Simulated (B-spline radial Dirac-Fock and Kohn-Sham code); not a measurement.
**The Hf-like isoelectronic sequence (72 electrons), Z = 96 to 110**

Model: Dirac-Fock ΔSCF + Breit + QED. Program: an atomic code on a B-spline grid. Binding energies in eV, tabulated ground configurations ([Xe] 4f14 5d4 throughout). Correlation and solid-state effects are left out.

| ion | 3s | 4p1/2 | 4d3/2 | 5p1/2 | outermost level | NIST ionisation energy |
| --- | --- | --- | --- | --- | --- | --- |
| Cm²⁴⁺ | 6955.0 | 2102.2 | 1514.1 | 858.7 | 648.8 (5d) | 657 ± 4 |
| Bk²⁵⁺ | 7208.6 | 2205.0 | 1592.3 | 911.9 | 691.2 (5d) | 700 ± 4 |
| Cf²⁶⁺ | ? | ? | ? | ? | ? | ? |
| Es²⁷⁺ | 7736.0 | 2419.6 | 1754.4 | 1022.9 | 779.5 (5d) | 790 ± 4 |
| Fm²⁸⁺ | 8010.2 | 2531.4 | 1838.3 | 1080.9 | 825.4 (5d) | 837 ± 4 |
| Md²⁹⁺ | 8291.7 | 2646.4 | 1924.1 | 1140.6 | 872.5 (5d) | 885 ± 4 |
| No³⁰⁺ | 8580.7 | 2764.6 | 2011.8 | 1202.0 | 920.7 (5d) | 934 ± 4 |
| Lr³¹⁺ | 8877.1 | 2886.1 | 2101.4 | 1265.1 | 970.1 (5d) | 985 ± 4 |
| Rf³²⁺ | 9181.5 | 3010.9 | 2192.9 | 1330.0 | 1020.6 (5d) | 1036 ± 4 |
| Db³³⁺ | 9494.1 | 3139.1 | 2286.3 | 1396.6 | 1072.3 (5d) | 1089 ± 5 |
| Sg³⁴⁺ | 9815.0 | 3270.9 | 2381.6 | 1465.1 | 1125.1 (5d) | 1143 ± 5 |
| Bh³⁵⁺ | 10144.5 | 3406.2 | 2478.8 | 1535.4 | 1179.2 (5d) | 1197 ± 5 |
| Hs³⁶⁺ | 10482.9 | 3545.3 | 2577.9 | 1607.7 | 1234.3 (5d) | 1253 ± 5 |
| Mt³⁷⁺ | 10829.8 | 3688.2 | 2679.0 | 1681.8 | 1290.6 (5d) | 1311 ± 4 |
| Ds³⁸⁺ | 11186.3 | 3835.0 | 2781.9 | 1758.0 | 1348.1 (5d) | 1369 ± 4 |

**Question.** Fill in the row of Cf²⁶⁺.

**Answer.** 3s 7468.8, 4p1/2 2310.8, 4d3/2 1672.4, 5p1/2 966.6, outermost 734.8 (5d), NIST 744 ± 4 eV.

NIST's values are for the lowest levels; a dash marks a value that is missing or belongs to another shell. Their kind here: theoretical. Where a p, d or f shell is open in either ion the computed value averages over both j values and all terms, while the table refers to the lowest levels; that difference holds spin-orbit splitting (largest in heavy or highly charged ions), term energies where several electrons share open shells, and correlation, and it can reach 10 % or more.
